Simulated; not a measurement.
Results of a calculation; reference values are marked as such.
Po XLIII, configuration [Kr] 4d6.

Code: a radial shooting solver on a logarithmic mesh with Libxc functionals. Model: Dirac Kohn-Sham, PBE, spin-unpolarised, spherical densities, point nucleus; open shells fill j = l - 1/2 first.

Energy parts (Ry):
| part | energy |
|---|---|
| total | -42255.1397 |
| kinetic | 50070.1405 |
| electron-nucleus | -101240.5830 |
| Hartree | 9573.2382 |
| exchange-correlation | -657.9354 |

Orbitals (lengths in bohr, moments of r in powers of bohr; r(max) is where P^2 peaks):
1s1/2: occ. 2; eigenvalue (Ry) -6984.374; r(max) 0.009468; <r^4> 3.131e-07; <r^2> 0.0003352; <1/r> 105.4
2s1/2: occ. 2; eigenvalue (Ry) -1374.912; r(max) 0.05545; <r^4> 0.00004436; <r^2> 0.005013; <1/r> 26.16
2p1/2: occ. 2; eigenvalue (Ry) -1326.832; r(max) 0.04041; <r^4> 0.00002603; <r^2> 0.003516; <1/r> 26.08
2p3/2: occ. 4; eigenvalue (Ry) -1146.249; r(max) 0.04836; <r^4> 0.00004319; <r^2> 0.004692; <1/r> 20.52
3s1/2: occ. 2; eigenvalue (Ry) -437.5298; r(max) 0.1555; <r^4> 0.001533; <r^2> 0.03192; <1/r> 9.671
3p1/2: occ. 2; eigenvalue (Ry) -416.2110; r(max) 0.1447; <r^4> 0.001318; <r^2> 0.02890; <1/r> 9.569
3p3/2: occ. 4; eigenvalue (Ry) -374.8064; r(max) 0.1604; <r^4> 0.001883; <r^2> 0.03484; <1/r> 8.121
3d3/2: occ. 4; eigenvalue (Ry) -340.6204; r(max) 0.1243; <r^4> 0.001209; <r^2> 0.02638; <1/r> 8.002
3d5/2: occ. 6; eigenvalue (Ry) -331.8505; r(max) 0.1285; <r^4> 0.001342; <r^2> 0.02797; <1/r> 7.686
4s1/2: occ. 2; eigenvalue (Ry) -192.8403; r(max) 0.3349; <r^4> 0.02424; <r^2> 0.1318; <1/r> 4.501
4p1/2: occ. 2; eigenvalue (Ry) -183.4798; r(max) 0.3301; <r^4> 0.02401; <r^2> 0.1300; <1/r> 4.417
4p3/2: occ. 4; eigenvalue (Ry) -170.6704; r(max) 0.3561; <r^4> 0.03148; <r^2> 0.1494; <1/r> 3.927
4d3/2: occ. 4; eigenvalue (Ry) -155.8885; r(max) 0.3397; <r^4> 0.02954; <r^2> 0.1419; <1/r> 3.801
4d5/2: occ. 2; eigenvalue (Ry) -153.2236; r(max) 0.3469; <r^4> 0.03174; <r^2> 0.1473; <1/r> 3.694

The highest occupied level is 4d5/2 at -2084.7 eV. Summed over all electrons, <r^2> = 2.554 bohr^2, which gives a Langevin (diamagnetic) susceptibility term of -2.02 x 10^-6 cm^3/mol. The density falls to 0.001 e/bohr^3 at r = 0.98 bohr. For comparison, the ionisation energy in NIST's Atomic Spectra Database is 2115 eV (theoretical). In exact Kohn-Sham theory the highest level is minus the ionisation energy; the functional's error, spin-orbit coupling or QED terms that a run lacks, the filling of open shells and the uncertainty of a tabulated value can all part the two.

Beside tabulated values, note that spin-unpolarised runs miss the spin-polarisation part of the exchange energy of open shells.

Run time: the run behind this needed 0.1 s on one thread (processor not recorded).
